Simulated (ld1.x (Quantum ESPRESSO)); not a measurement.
## PBEsol PAW dataset for Er, scalar-relativistic all-electron reference.

The input file (ld1.x (Quantum ESPRESSO) 7.5):

```
&input
   title='Er', zed=68., rel=1, dft='PBESOL', iswitch=3,
   config='[Xe] 4f12 5d0 6s1 6p1',
   nld=4, rlderiv=3.20, eminld=-6.0, emaxld=5.0, deld=0.02
 /
 &inputp
   pseudotype=3, lpaw=.true., tm=.true., lloc=-1, rcloc=1.35,
   nlcc=.true., new_core_ps=.true., rcore=0.65,
   which_augfun='BESSEL', rmatch_augfun=0.95,
   file_pseudopw='Er.UPF', file_wfcaegen='ae.wfc', file_wfcncgen='nc.wfc', file_beta='beta', file_chi='chi', file_wfcusgen='us.wfc'
 /
8
5S  1  0   2.00   0.00  1.60  1.80  0.0
6S  2  0   1.00   0.00  1.60  1.80  0.0
5P  2  1   6.00   0.00  2.70  2.95  0.0
6P  3  1   1.00   0.00  2.70  2.95  0.0
5D  3  2   0.00   0.00  1.85  2.25  0.0
5D  3  2   0.00   4.60  1.85  2.25  0.0
4F  4  3  12.00   0.00  1.00  1.30  0.0
4F  4  3   0.00   0.15  1.00  1.30  0.0
 &test
   configts(1)='4f12 5s2 5p6 5d0 6s1 6p1'
 /
```

Command:

```bash
ld1.x < Er.in > Er.out
```

Resulting log (shortened: banner, matrices, multipoles, cross overlaps and the repeated all-electron block are left out):

```
Program LD1 v.7.5
     --------------------------- All-electron run ----------------------------

     Er
     scalar relativistic calculation

     atomic number is 68.00
     dft =PBESOL   lsd =0 sic =0 latt =0  beta=0.20 tr2=1.0E-14
     Exchange-correlation= PBESOL
                           (   1   4  10   8   0   0   0)
     mesh =1267 r(mesh) = 100.03222 a.u. xmin = -7.00 dx = 0.01250
     1 Ry =  13.60569312 eV, c = 137.03599908

     n l     nl                  e(Ry)          e(Ha)          e(eV)
     1 0     1S 1( 2.00)     -4215.5785     -2107.7893    -57355.8676
     2 0     2S 1( 2.00)      -708.3119      -354.1560     -9637.0750
     2 1     2P 1( 6.00)      -626.5236      -313.2618     -8524.2884
     3 0     3S 1( 2.00)      -158.7723       -79.3862     -2160.2073
     3 1     3P 1( 6.00)      -133.8983       -66.9492     -1821.7794
     4 0     4S 1( 2.00)       -31.3856       -15.6928      -427.0234
     4 1     4P 1( 6.00)       -23.2055       -11.6027      -315.7267
     3 2     3D 1(10.00)      -102.7634       -51.3817     -1398.1679
     5 0     5S 1( 2.00)        -3.9305        -1.9652       -53.4768
     5 1     5P 1( 6.00)        -2.0560        -1.0280       -27.9730
     4 2     4D 1(10.00)       -12.2541        -6.1271      -166.7261
     4 3     4F 1(12.00)        -0.3451        -0.1725        -4.6948
     5 2     5D 1( 0.00)        -0.1461        -0.0731        -1.9882
     6 0     6S 1( 1.00)        -0.3444        -0.1722        -4.6865
     6 1     6P 1( 1.00)        -0.1316        -0.0658        -1.7908

     final scf error:  6.0E-15 reached in  38 iterations

     Etot =  -26164.157129 Ry,  -13082.078564 Ha, -355981.492715 eV

     Ekin =   28367.996024 Ry,   14183.998012 Ha,  385966.248420 eV
     Encl =  -64217.780828 Ry,  -32108.890414 Ha, -873727.418987 eV
     Eh   =   10232.404540 Ry,    5116.202270 Ha,  139218.956085 eV
     Exc  =    -546.776865 Ry,    -273.388433 Ha,   -7439.278234 eV

     normalization and overlap integrals

     s(1S/1S) =  1.000000  <r> =   0.0204  <r2> =    0.0006  r(max) =   0.0128
     s(2S/2S) =  1.000000  <r> =   0.0865  <r2> =    0.0088  r(max) =   0.0728
     s(2P/2P) =  1.000000  <r> =   0.0767  <r2> =    0.0072  r(max) =   0.0596
     s(3S/3S) =  1.000000  <r> =   0.2254  <r2> =    0.0581  r(max) =   0.2081
     s(3P/3P) =  1.000000  <r> =   0.2246  <r2> =    0.0585  r(max) =   0.2030
     s(4S/4S) =  1.000000  <r> =   0.5082  <r2> =    0.2917  r(max) =   0.4750
     s(4P/4P) =  1.000000  <r> =   0.5392  <r2> =    0.3309  r(max) =   0.4931
     s(3D/3D) =  1.000000  <r> =   0.2038  <r2> =    0.0488  r(max) =   0.1662
     s(5S/5S) =  1.000000  <r> =   1.2527  <r2> =    1.7691  r(max) =   1.1113
     s(5P/5P) =  1.000000  <r> =   1.4935  <r2> =    2.5456  r(max) =   1.2751
     s(4D/4D) =  1.000000  <r> =   0.5839  <r2> =    0.3961  r(max) =   0.5120
     s(4F/4F) =  1.000000  <r> =   0.8289  <r2> =    0.9589  r(max) =   0.5120
     s(5D/5D) =  1.000000  <r> =   3.2371  <r2> =   13.4099  r(max) =   2.0248
     s(6S/6S) =  1.000000  <r> =   3.9176  <r2> =   17.4869  r(max) =   3.2969
     s(6P/6P) =  1.000000  <r> =   5.5302  <r2> =   35.0629  r(max) =   4.6205

     ------------------------ End of All-electron run ------------------------

     --------------------- Generating PAW atomic setup --------------------

      Generating local potential from pseudized AE potential:
      Matching radius rcloc =   1.3500

      Local pseudo, rcloc= 1.357 Estimated cut-off energy=    13.50 Ry

      Computing core charge for nlcc:

       r > 0.66 : true rho core
      Core charge pseudized with two Bessel functions
      Integrated core pseudo-charge :  27.03
      Wfc-us  5S rcutus= 1.787  Estimated cut-off energy=    16.67 Ry
      Wfc-us  6S rcutus= 1.787  Estimated cut-off energy=    32.02 Ry
      Wfc-us  5P rcutus= 2.946  Estimated cut-off energy=    10.17 Ry
      Wfc-us  6P rcutus= 2.946  Estimated cut-off energy=    19.11 Ry
      Wfc-us  5D rcutus= 2.238  Estimated cut-off energy=    22.29 Ry
      Wfc-us  5D rcutus= 2.238  Estimated cut-off energy=    43.30 Ry
      Wfc-us  4F rcutus= 1.291  Estimated cut-off energy=    95.31 Ry
      Wfc-us  4F rcutus= 1.291  Estimated cut-off energy=   102.87 Ry

     Required augmentation: BESSEL   radius:    0.950000
     Suggested rho cutoff for augmentation: 168.99 Ry

     Estimated PAW energy = -877.508913 Ryd

     ------------------- End of pseudopotential generation -------------------

     Computing logarithmic derivative in   3.19556
     Computing logarithmic derivative in   3.19556
     Computing the partial wave expansion
     R is outside the sphere for l=    0 j= 0.00
     R is outside the sphere for l=    0 j= 0.00
     R is outside the sphere for l=    1 j= 0.00
     R is outside the sphere for l=    1 j= 0.00
     R is outside the sphere for l=    2 j= 0.00
     R is outside the sphere for l=    2 j= 0.00
     R is outside the sphere for l=    3 j= 0.00
     R is outside the sphere for l=    3 j= 0.00

     ---------------------- Testing the pseudopotential ----------------------

     Er
     scalar relativistic calculation

     atomic number is 68.00   valence charge is 22.00
     dft = SLA  PW   PSX  PSC   lsd =0 sic =0 latt =0  beta=0.20 tr2=1.0E-14
     mesh =1267 r(mesh) = 100.03222 xmin = -7.00 dx = 0.01250

     n l     nl             e AE (Ry)        e PS (Ry)    De AE-PS (Ry)
     4 3     4F   1(12.00)       -0.34506       -0.34522        0.00016
     1 0     5S   1( 2.00)       -3.93047       -3.93063        0.00016
     2 1     5P   1( 6.00)       -2.05597       -2.05606        0.00008
     3 2     5D   1( 0.00)       -0.14613       -0.14617        0.00004
     2 0     6S   1( 1.00)       -0.34445       -0.34447        0.00002
     3 1     6P   1( 1.00)       -0.13162       -0.13165        0.00003

     eps = 7.7E-15  iter = 22

     Etot =  -26164.157129 Ry,  -13082.078564 Ha, -355981.492715 eV
     Etotps =  -877.508842 Ry,    -438.754421 Ha,  -11939.116016 eV

     Ekin =     716.791871 Ry,     358.395936 Ha,    9752.450234 eV
     Encl =   -1418.504683 Ry,    -709.252342 Ha,  -19299.739416 eV
     Ehrt =     370.980556 Ry,     185.490278 Ha,    5047.447602 eV
     Ecxc =    -546.776586 Ry,    -273.388293 Ha,   -7439.274436 eV
     (Ecc =    -110.176495 Ry,     -55.088248 Ha,   -1499.027580 eV)

     ---------------------- End of pseudopotential test ----------------------
```

The ghost test of this file was not conclusive. Its overlap operator is not positive definite in a basis up to 400 Ry (lowest eigenvalue p -0.91), so the file is unfit for use: the generalised eigenproblem breaks down once the basis is large enough, and its test numbers describe a broken file.

Generation and configuration tests took about 2.8 s on one core of a shared server CPU.

Transferability test of the new file with ld1.x, input:

```
&input
   title='Er', zed=68., rel=1, dft='PBESOL', iswitch=2,
   config='[Xe] 4f12 5d0 6s1 6p1'
 /
 &test
   file_pseudo='Er.UPF', nconf=8,
   configts(1)='4f12 5s2 5p6 5d0 6s1 6p1',
   configts(2)='4f12 5s2 5p6 5d0 6s2 6p0',
   configts(3)='4f12 5s2 5p6 5d0 6s1 6p0',
   configts(4)='4f12 5s2 5p6 5d0 6s0 6p0',
   configts(5)='4f12 5s2 5p6 5d0 6s0 6p1',
   configts(6)='4f12 5s2 5p5 5d0 6s2 6p0',
   configts(7)='4f12 5s1 5p6 5d0 6s2 6p0',
   configts(8)='4f11 5s2 5p6 5d1 6s2 6p0'
 /
```

```bash
ld1.x < Er.test.in > Er.test.out
```

Pseudopotential blocks of its output, shortened (energy terms left out; the distinct warnings before each block abridged to one line each):

```
     ---------------------- Testing the pseudopotential ----------------------

     n l     nl             e AE (Ry)        e PS (Ry)    De AE-PS (Ry)
     4 3     4F   1(12.00)       -0.34506       -0.34522        0.00016
     1 0     5S   1( 2.00)       -3.93047       -3.93063        0.00016
     2 1     5P   1( 6.00)       -2.05597       -2.05606        0.00008
     3 2     5D   1( 0.00)       -0.14613       -0.14617        0.00004
     2 0     6S   1( 1.00)       -0.34445       -0.34447        0.00002
     3 1     6P   1( 1.00)       -0.13162       -0.13165        0.00003

     eps = 1.9E-15  iter = 21

     Etot =  -26164.157129 Ry,  -13082.078564 Ha, -355981.492715 eV
     Etotps =  -877.508840 Ry,    -438.754420 Ha,  -11939.115990 eV

     ---------------------- End of pseudopotential test ----------------------

          ---------------------- Testing the pseudopotential ----------------------

     n l     nl             e AE (Ry)        e PS (Ry)    De AE-PS (Ry)
     4 3     4F   1(12.00)       -0.23379       -0.22401       -0.00978  !
     1 0     5S   1( 2.00)       -3.81490       -3.80398       -0.01092  !
     2 1     5P   1( 6.00)       -1.94151       -1.93893       -0.00258
     3 2     5D   1( 0.00)       -0.06835       -0.06730       -0.00104
     2 0     6S   1( 2.00)       -0.28286       -0.28301        0.00015
     3 1     6P   1( 0.00)       -0.08180       -0.07995       -0.00185

     eps = 8.9E-15  iter = 29

     Etot =  -26164.364000 Ry,  -13082.182000 Ha, -355984.307337 eV
     Etotps =  -877.716997 Ry,    -438.858498 Ha,  -11941.948105 eV
     dEtot_ae =      -0.206871 Ry
     dEtot_ps =      -0.208157 Ry,   Delta E=       0.001286 Ry

     ---------------------- End of pseudopotential test ----------------------

          ---------------------- Testing the pseudopotential ----------------------

     n l     nl             e AE (Ry)        e PS (Ry)    De AE-PS (Ry)
     4 3     4F   1(12.00)       -0.71843       -0.70673       -0.01170  !
     1 0     5S   1( 2.00)       -4.30514       -4.29366       -0.01148  !
     2 1     5P   1( 6.00)       -2.43066       -2.42746       -0.00320
     3 2     5D   1( 0.00)       -0.49095       -0.48890       -0.00205
     2 0     6S   1( 1.00)       -0.66483       -0.66469       -0.00014
     3 1     6P   1( 0.00)       -0.39962       -0.39716       -0.00246

     eps = 6.0E-15  iter = 25

     Etot =  -26163.893940 Ry,  -13081.946970 Ha, -355977.911851 eV
     Etotps =  -877.246707 Ry,    -438.623353 Ha,  -11935.549485 eV
     dEtot_ae =       0.263189 Ry
     dEtot_ps =       0.262133 Ry,   Delta E=       0.001055 Ry

     ---------------------- End of pseudopotential test ----------------------

          ---------------------- Testing the pseudopotential ----------------------

     n l     nl             e AE (Ry)        e PS (Ry)    De AE-PS (Ry)
     4 3     4F   1(12.00)       -1.28364       -1.27651       -0.00713  !
     1 0     5S   1( 2.00)       -4.87784       -4.86951       -0.00833  !
     2 1     5P   1( 6.00)       -2.99913       -2.99898       -0.00014
     3 2     5D   1( 0.00)       -0.98540       -0.98336       -0.00204
     2 0     6S   1( 0.00)       -1.07996       -1.07958       -0.00039
     3 1     6P   1( 0.00)       -0.74469       -0.75239        0.00770  !

     eps = 1.4E-15  iter = 30

     Etot =  -26163.023845 Ry,  -13081.511923 Ha, -355966.073611 eV
     Etotps =  -876.376592 Ry,    -438.188296 Ha,  -11923.710975 eV
     dEtot_ae =       1.133283 Ry
     dEtot_ps =       1.132248 Ry,   Delta E=       0.001036 Ry

     ---------------------- End of pseudopotential test ----------------------

          ---------------------- Testing the pseudopotential ----------------------

     n l     nl             e AE (Ry)        e PS (Ry)    De AE-PS (Ry)
     4 3     4F   1(12.00)       -0.82317       -0.82091       -0.00226
     1 0     5S   1( 2.00)       -4.41428       -4.40744       -0.00684  !
     2 1     5P   1( 6.00)       -2.53760       -2.52910       -0.00849  !
     3 2     5D   1( 0.00)       -0.56780       -0.56219       -0.00561  !
     2 0     6S   1( 0.00)       -0.72146       -0.71733       -0.00413
     3 1     6P   1( 1.00)       -0.45611       -0.45524       -0.00088

     eps = 9.7E-15  iter = 28

     Etot =  -26163.628863 Ry,  -13081.814432 Ha, -355974.305299 eV
     Etotps =  -876.982061 Ry,    -438.491031 Ha,  -11931.948799 eV
     dEtot_ae =       0.528265 Ry
     dEtot_ps =       0.526779 Ry,   Delta E=       0.001487 Ry

     ---------------------- End of pseudopotential test ----------------------

          Warning: n=2, l=0 expected 1 nodes, found 2
     Warning: n=2, l=1 expected 0 nodes, found 1
     Warning: n=4, l=3 expected 0 nodes, found 1
     ---------------------- Testing the pseudopotential ----------------------

     n l     nl             e AE (Ry)        e PS (Ry)    De AE-PS (Ry)
     4 3     4F   1(12.00)       -1.09850       -1.18547        0.08697  !
     1 0     5S   1( 2.00)       -4.67965       -4.72825        0.04860  !
     2 1     5P   1( 5.00)       -2.76797       -2.81235        0.04438  !
     3 2     5D   1( 0.00)       -0.69174       -0.70927        0.01753  !
     2 0     6S   1( 2.00)       -0.78574       -0.78936        0.00362
     3 1     6P   1( 0.00)       -0.47512       -0.48525        0.01012  !

     eps = 9.0E-15  iter = 48

     Etot =  -26162.022925 Ry,  -13081.011463 Ha, -355952.455396 eV
     Etotps =  -875.352361 Ry,    -437.676180 Ha,  -11909.775595 eV
     dEtot_ae =       2.134204 Ry
     dEtot_ps =       2.156479 Ry,   Delta E=      -0.022276 Ry

     ---------------------- End of pseudopotential test ----------------------
```

The test run then stopped with an error in new_paw_hamiltonian: “negative rho”.
